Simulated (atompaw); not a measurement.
# Building the PAW (atompaw) potential for bromine (PBE, scalar-relativistic).

```json
{
  "Element": "Br",
  "Generator": "atompaw 4.2.0.5",
  "Type": "PAW",
  "Functional": "PBE",
  "Relativity": "scalar-relativistic",
  "Frozen core": "[Ar] 3d10",
  "Valence charge": "7",
  "Reference configuration": "4s2 4p3 (charge +2)",
  "Partial waves": "4s (bound): rc 1.20 bohr; 4s channel at -2.65 Ry: rc 1.20 bohr; 4p (bound): rc 1.20 bohr; 4p channel at -1.7 Ry: rc 1.20 bohr; 4d channel at 0.05 Ry: rc 1.15 bohr",
  "Local potential": "bessel scheme, radius 0.85 bohr",
  "Core correction": "smooth core density matched at 1.10 bohr",
  "Augmentation charge": "besselshape compensation charge, radius 1.20 bohr; PAW radius 1.20 bohr; waves and projectors: custom polynom gramschmidtortho"
}
```

All-electron outer shells of the reference configuration (PBE, scalar-relativistic, ld1.x):

| shell | level (eV) | outermost node (bohr) | outermost maximum (bohr) |
| --- | --- | --- | --- |
| 4s | -41.84 | 0.67 | 1.39 |
| 4p | -28.23 | 0.70 | 1.58 |

Calculated quality:

```
Cutoffs needed                                           : 50 Ry and 90 Ry (the cutoffs (Ry, on a coarse ladder) from which the occupation-weighted sum of valence levels, in a spherical-Bessel basis at the reference potential, stays within 10 and 1 mRy of its value at 400 Ry)
Ghost test                                               : ghost states, extra bound levels that the all-electron valence spectrum of the same l lacks: s at -262.0 eV, p at -182.0 eV; a true bound ghost makes a file unfit for plane-wave use (spherical-Bessel basis up to 400 Ry, 20 bohr box)
Lowest eigenvalue of the overlap operator                : 0.54 (s channel)
Overlap eigenvalues printed by atompaw (projector basis) : 5.23, 6.59, 34.6, 83.4, 5.33e+03
Share of each valence orbital outside the PAW sphere     : 4s 76 %, 4p 86 %
```

Generation and tests took about 2.1 s on one core of a shared server CPU.
